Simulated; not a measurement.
Reaction (cleavage of the Sb–Si bond): `C[SiH](Cl)[SbH2]` + H₂Te → `[SbH2][TeH]` + `C[SiH2]Cl`

Calculated with an electronic-structure code (gas phase, PBE0-D4/def2-TZVP geometries, no zero-point term in ΔE). CCSD(T)/CBS is the MP2 limit (def2-TZVPP, def2-QZVPP) plus CCSD(T) − MP2 in def2-TZVPP, frozen cores. Functionals use def2-TZVPP. B3LYP here is the variant with VWN-RPA as its local correlation; programs differ in this. def2 core potentials past Kr. For Sb, Te outer-core shells are correlated without core-valence functions, which leaves a few kJ/mol of doubt a bond.

```csv
level,ΔE (kcal/mol)
BLYP-D4,-10.8
BHLYP-D4,-12.2
CAM-B3LYP-D4,-10.8
BLYP,-12.5
B3LYP,-12.6
r2SCAN0,-11.3
CCSD/def2-TZVPP,-10.0
MP2/CBS(def2),-12.1
```

Q: What does CCSD(T)/CBS give? (Estimate.)

A: Computed: -11.1 kcal/mol. The listed levels differ from it by 0.3, -1.1, 0.3, -1.4, -1.5, -0.2, 1.1, -1.0 kcal/mol.

Largest T1 diagnostic among the species: 0.012.

The D4 term adds +1.4 kcal/mol with B3LYP and +0.9 kcal/mol with PBE0; it sums over pairs of atoms, weighted by their polarisabilities, and B3LYP, whose exchange is more repulsive, gets the larger term. In def2-TZVPP, CCSD(T) changes the Hartree–Fock value by +5.2 kcal/mol (the triples alone add +0.4 kcal/mol) and MP2 changes it by +4.3 kcal/mol.

CCSD(T)/CBS has its own doubt, a few kJ/mol and more with outer-core shells, so smaller differences from it don't rank the levels.

Wall-clock times of runs on species here (3 to 10 atoms): BLYP-D4/def2-TZVPP single point (4 runs), 0.25 to 2.7 s each; PBE0-D4/def2-TZVP vibrational analysis (4 runs), 1.5 s to 3.2 min each. They ran on 2 to 4 threads of Arm Neoverse V1 or Arm Neoverse V2 (where recorded). Some hosts were shared, so the times are rough. The program was a development build.
